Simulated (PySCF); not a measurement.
CHCl2, charge +1, singlet, geometry from GFN2-xTB (a state made from the parent by changing its charge); DF-HF/def2-SV(P) run with PySCF.

Input for PySCF:
```python
from pyscf import gto, scf

mol = gto.Mole()
mol.atom = '''
    Cl   -1.43456791   -0.16093157    0.09373424
    C    -0.00371630    0.60436866   -0.03275166
    Cl    1.43649532   -0.15251592   -0.07674804
    H    -0.01046814    1.70239539   -0.09225541
'''
mol.basis = 'def2-sv(p)'
mol.charge = 1
mol.verbose = 4
mol.build()

mf = scf.RHF(mol)
mf = mf.density_fit(auxbasis='def2-universal-jkfit')
mf.kernel()
mf.analyze()
```

Q: Predict the main parts of the log of this PySCF run.

A: 
```
PySCF version 2.14.0

[INPUT] verbose = 4
[INPUT] num. atoms = 4
[INPUT] num. electrons = 40
[INPUT] charge = 1
[INPUT] spin (= nelec alpha-beta = 2S) = 0
[INPUT] symmetry False subgroup None
[INPUT] Mole.unit = angstrom
[INPUT] Symbol           X                Y                Z      unit          X                Y                Z       unit  Magmom
[INPUT]  1 Cl    -1.434567910000  -0.160931570000   0.093734240000 AA   -2.710940456990  -0.304116592096   0.177132042094 Bohr   0.0
[INPUT]  2 C     -0.003716300000   0.604368660000  -0.032751660000 AA   -0.007022789197   1.142091245670  -0.061891667525 Bohr   0.0
[INPUT]  3 Cl     1.436495320000  -0.152515920000  -0.076748040000 AA    2.714582734019  -0.288213318436  -0.145032776197 Bohr   0.0
[INPUT]  4 H     -0.010468140000   1.702395390000  -0.092255410000 AA   -0.019781917634   3.217061042822  -0.174337458409 Bohr   0.0

nuclear repulsion = 130.034713489874
number of shells = 24
number of NR pGTOs = 100
number of NR cGTOs = 52
basis = def2-sv(p)
ecp = {}

******** <class 'pyscf.df.df_jk.DFRHF'> ********
method = DFRHF
initial guess = minao
damping factor = 0
level_shift factor = 0
DIIS = <class 'pyscf.scf.diis.CDIIS'>
diis_start_cycle = 1
diis_space = 8
diis_damp = 0
SCF conv_tol = 1e-09
SCF conv_tol_grad = None
SCF max_cycles = 50
direct_scf = False
Set gradient conv threshold to 3.16228e-05
Initial guess from minao.
******** <class 'pyscf.df.df.DF'> ********
auxbasis = def2-universal-jkfit
init E= -957.627848796568
  HOMO = -0.388207647190963  LUMO = -0.0488061290386859  gap/eV = 9.23559
cycle= 1 E= -956.587771952008  delta_E= 1.04  |g|= 0.761  |ddm|= 2.03
  HOMO = -0.760246553308565  LUMO = -0.394929447462022  gap/eV = 9.94078
cycle= 2 E= -956.673276173703  delta_E= -0.0855  |g|=  0.6  |ddm|= 1.15
  HOMO = -0.738996103846381  LUMO = -0.26009562682959  gap/eV = 13.03155
cycle= 3 E= -956.762743028427  delta_E= -0.0895  |g|= 0.0486  |ddm|= 0.55
  HOMO = -0.724785910414234  LUMO = -0.242266745976617  gap/eV = 13.13002
cycle= 4 E= -956.763908961891  delta_E= -0.00117  |g|= 0.0153  |ddm|= 0.0857
  HOMO = -0.728149814061851  LUMO = -0.242683744274589  gap/eV = 13.21020
cycle= 5 E= -956.764075220741  delta_E= -0.000166  |g|= 0.00488  |ddm|= 0.0373
  HOMO = -0.728517271213265  LUMO = -0.24292606246313  gap/eV = 13.21361
cycle= 6 E= -956.764098432735  delta_E= -2.32e-05  |g|= 0.00146  |ddm|= 0.0147
  HOMO = -0.72873078429791  LUMO = -0.242669762210388  gap/eV = 13.22639
cycle= 7 E= -956.764100889122  delta_E= -2.46e-06  |g|= 0.000393  |ddm|= 0.00474
  HOMO = -0.728768578077498  LUMO = -0.242665255143609  gap/eV = 13.22755
cycle= 8 E= -956.764101020997  delta_E= -1.32e-07  |g|= 9.59e-05  |ddm|= 0.00102
  HOMO = -0.728779590990247  LUMO = -0.242676786225683  gap/eV = 13.22753
cycle= 9 E= -956.764101027841  delta_E= -6.84e-09  |g|= 1.46e-05  |ddm|= 0.000267
  HOMO = -0.728780847174139  LUMO = -0.242675594592578  gap/eV = 13.22760
cycle= 10 E= -956.764101027995  delta_E= -1.54e-10  |g|= 2.17e-06  |ddm|= 4.49e-05
  HOMO = -0.728780687242937  LUMO = -0.242675441053125  gap/eV = 13.22760
Extra cycle  E= -956.764101027999  delta_E= -3.64e-12  |g|= 8.01e-07  |ddm|= 4.03e-06
converged SCF energy = -956.764101027999
**** SCF Summaries ****
Total Energy =                        -956.764101027999118
Nuclear Repulsion Energy =             130.034713489874179
One-electron Energy =                -1568.062866738320963
Two-electron Energy =                  481.264052220447638
Two-electron Coulomb Energy =          541.561570479700435
DFT Exchange-Correlation Energy =      -60.297518259252797
HOMO-LUMO gap [eV] =                    13.227597500418117
**** MO energy ****
MO #1   energy= -105.115390958848  occ= 2
MO #2   energy= -105.115367710326  occ= 2
MO #3   energy= -11.7064877650963  occ= 2
MO #4   energy= -10.8788001546008  occ= 2
MO #5   energy= -10.8787832021128  occ= 2
MO #6   energy= -8.35330425104633  occ= 2
MO #7   energy= -8.3532912422949   occ= 2
MO #8   energy= -8.34978933169058  occ= 2
MO #9   energy= -8.3497879024058   occ= 2
MO #10  energy= -8.34863838008243  occ= 2
MO #11  energy= -8.34863276719143  occ= 2
MO #12  energy= -1.52530488795134  occ= 2
MO #13  energy= -1.41714003545891  occ= 2
MO #14  energy= -1.1200131333848   occ= 2
MO #15  energy= -0.958637704668108 occ= 2
MO #16  energy= -0.914278807993417 occ= 2
MO #17  energy= -0.830142552504761 occ= 2
MO #18  energy= -0.741091383778948 occ= 2
MO #19  energy= -0.733717070139182 occ= 2
MO #20  energy= -0.728780687242937 occ= 2
MO #21  energy= -0.242675441053125 occ= 0
MO #22  energy= -0.0444784237528117 occ= 0
MO #23  energy= 0.00203711367414083 occ= 0
MO #24  energy= 0.0370927956163998 occ= 0
MO #25  energy= 0.219115605797042  occ= 0
MO #26  energy= 0.276336587090008  occ= 0
MO #27  energy= 0.372144324418605  occ= 0
MO #28  energy= 0.423030933078354  occ= 0
 ** Mulliken pop on meta-lowdin orthogonal AOs  **
 ** Mulliken pop  **
 ** Mulliken atomic charges  **
charge of    0Cl =      0.29250
charge of    1C =      0.20682
charge of    2Cl =      0.29250
charge of    3H =      0.20819

WARN: System has nonzero charge 1; the dipole moment is origin-dependent.
Location of origin: [0. 0. 0.]

Dipole moment(X, Y, Z, Debye): -0.01224,  1.99124, -0.10791
```
